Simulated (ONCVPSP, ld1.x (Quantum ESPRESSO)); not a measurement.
**Hardness and transferability of assorted potentials**

Generated with ld1.x 7.5 (TM, RRKJ, ultrasoft, PAW), atompaw 4.2 or ONCVPSP 4.0.1. The cutoff is in Ry: for ld1.x and atompaw files where the sum of valence levels is converged to 10 mRy in a Bessel basis, for ONCV files where the hardest occupied wave has 1 mHa per electron of residual kinetic energy. The error is the largest all-electron minus pseudo excitation energy over each file’s own test configurations (ionisations up to +4, promotions, holes and added fractions of an electron), all of which were solved. The labels leave out finer settings (local radius, basis sizes, second energies), which also bear on the numbers. Spin-polarised tests are not counted. The rows are a selection from randomly drawn settings: files with unsolved tests, undetermined cutoffs or missed reference levels are left out.

A true bound ghost makes a file unfit for plane-wave use even where its test errors are small: the radial tests pick states by their node count and pass the ghost by.

| element | potential | cutoff (Ry) | largest error (meV) | bound ghosts |
| --- | --- | --- | --- | --- |
| Mo | ONCV, PBEsol, scalar-relativistic, rc 2.15/1.85/1.85 (spd), local d, core correction no, reference 4s2 4p6 4d5 5s0.5, qcut 7.4/8.2/9.8, projectors 2/2/0 | 44 | -1.0 | none |
| Mo | TM, LDA (PZ), scalar-relativistic, rc 2.35/2.60/1.55 (spd), local smoothed, core correction yes, reference 4d3 5s0 5p0 | 45 | -390 | s, p |
| Mo | PAW, PBE, scalar-relativistic, rc 3.20/4.35/2.25 (spd), local smoothed, core correction yes, reference 4d6 5s0 5p0 | 18 | -725 | s |
| Ru | ONCV, LDA (Perdew-Zunger), scalar-relativistic, rc 1.60/1.65/1.65 (spd), local smoothed, core correction no, reference 4s2 4p6 4d7 5s1, qcut 9/9.8/8.7, projectors 2/1/2 | 51 | -45 | none |
| Pt | ONCV, PBE, scalar-relativistic, rc 1.50/1.35/1.55 (spd), local smoothed, core correction no, reference 5s2 5p6 5d9 6s1, qcut 7.1/10.4/5.9, projectors 2/2/3 | 77 | -13 | none |
| Np | ONCV, PBE, fully relativistic, rc 2.65/2.00/4.00/1.90 (spdf), local smoothed, core correction yes, reference 5f4 6s2 6p6 6d1.5 7s1.5, qcut 6.6/4.6/4.5/8.7, projectors 2/2/2/2 | 63 | -5.9 | none |
| Cm | ONCV, LDA (Perdew-Zunger), scalar-relativistic, rc 2.45/2.55/3.65/1.55 (spdf), local smoothed, core correction yes, reference 5f7 6s2 6p6 6d1 7s1, qcut 4.4/4.6/4.1/9.4, projectors 3/2/2/2 | 83 | -12 | none |

(1) Fill in the row for Ru: ONCV, PBE, fully relativistic, rc 1.60/1.75/1.40 (spd), local smoothed, core correction yes, reference 4s2 4p6 4d7.5 5s0.5, qcut 6.9/9.5/6.7, projectors 2/2/1.

Answers

(1) cutoff 49 Ry, largest error -174 meV, bound ghosts: none.

Cost: 8 timed runs behind this took 2.2 to 9.7 s of wall time each (median 6.2 s), on one thread (processor not recorded).
